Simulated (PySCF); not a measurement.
Species: C₉H₁₈Ge.
Bonds: C1–C2 (double), C2–C3, C3–C4, C4–C5, C4–C6, C4–Ge7, Ge7–C8, C8–C9, C9–C10, Ge7–C10. Hydrogens: H11, H12 on C1; H13 on C2; H14, H15 on C3; H16, H17, H18 on C5; H19, H20, H21 on C6; H22 on Ge7; H23, H24 on C8; H25, H26 on C9; H27, H28 on C10.

NICS = −σ at a ghost point: NICS(0) at the centroid of the ring atoms, NICS(1) 1 Å to either side along the normal of their mean plane, zz for the tensor component along that normal. Level: GIAO B97-2/pcSseg-1 (PySCF, non-relativistic, gas phase) on the PBE0-D3(BJ)/def2-SVP geometry, one conformer. Spin–orbit coupling is left out although an atom past zinc is present.

Ring bond lengths (Å): Ge7–C8 1.982, C8–C9 1.550, C9–C10 1.549, C10–Ge7 1.981.

Question: What do the NICS probes read (ppm)?

Answer: 
| ring | type | NICS(0) | NICS(1), two faces | NICS(1)zz, two faces | rms pucker (Å) | centre to ring atoms, mean (Å) |
| --- | --- | --- | --- | --- | --- | --- |
| Ge7–C8–C9–C10 | 4-membered ring with Ge; formal bonds all single | -0.3 | -1.1 / -0.5 | 4.2 / 3.8 | 0.12 | 1.24 |

Question: What do they say, and how far can they be read as aromaticity?

Answer: 
- Ge7–C8–C9–C10: mean NICS(1)zz 4.0 ppm, deshielded. Ge7, C8, C9, C10 have four or more neighbours, and the NICS criterion for π rings isn't applied.

Question: What is the mean of the two in-plane components of NICS at the first NICS(1) probe listed for ring Ge7–C8–C9–C10, 1 Å off the ring?

Answer: The isotropic value is a third of the trace: (3 × -1.1 − (4.2))/2 = -3.8 ppm.

Question: Give the inner angles of the rings.

Answer: 
- Ge7–C8–C9–C10: Ge7 75.4°, C8 88.4°, C9 102.9°, C10 88.5°; sum 355.1° against 360° for a flat convex ring.

Question: How do the values depend on the level or the medium?

Answer: 
```csv
level,"NICS(0), Ge7–C8–C9–C10","mean NICS(1)zz, Ge7–C8–C9–C10"
"B97-2/pcSseg-1, gas",-0.3,4.0
"PBE0/pcSseg-1, gas",-0.3,4.1
```

The geometry is the same throughout.

Time: 3.5 min; peak memory 1.4 GiB. Hardware: one thread of an AMD EPYC, no GPU, on a shared host. This is the whole shielding run at B97-2/pcSseg-1, SCF included.

The values belong to the conformer `[CH2:1]=[CH:2][CH2:3][C:4]([CH3:5])([CH3:6])[GeH:7]1[CH2:8][CH2:9][CH2:10]1`: C1–C2–C3–C4 112°, C2–C3–C4–C5 -62°, C3–C4–Ge7–C8 65°.
